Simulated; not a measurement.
All-electron atom: Te V in [Kr] 4d10 5s2. Calculated with a radial shooting solver on a logarithmic mesh with Libxc functionals: scalar-relativistic Kohn-Sham, LDA (Slater exchange, Perdew-Wang correlation), spin-polarised, spherical densities, point nucleus.

Unscreened Slater integrals over Kohn-Sham orbitals (hartree). They are taken over the spin-up orbitals.

integral,value
"F0(5s,5s)",0.48286
"F0(5s,4d)",0.58369
"G2(5s,4d)",0.078990
"F0(5s,4p)",0.59722
"G1(5s,4p)",0.045402
"F0(5s,4s)",0.60242
"G0(5s,4s)",0.031215
"F0(4d,4d)",0.93963
"F2(4d,4d)",0.47475
"F4(4d,4d)",0.31442
"F0(4d,4p)",1.0092
"F2(4d,4p)",0.51111
"G1(4d,4p)",0.65037
"G3(4d,4p)",0.40207
"F0(4d,4s)",1.0379
"G2(4d,4s)",0.49398
"F0(4p,4p)",1.0968
"F2(4p,4p)",0.57484
"F0(4p,4s)",1.1338
"G1(4p,4s)",0.77056
"F0(4s,4s)",1.1756

The run behind this took 0.27 s of wall time on one thread of Arm Neoverse N1. The host was shared with other jobs.
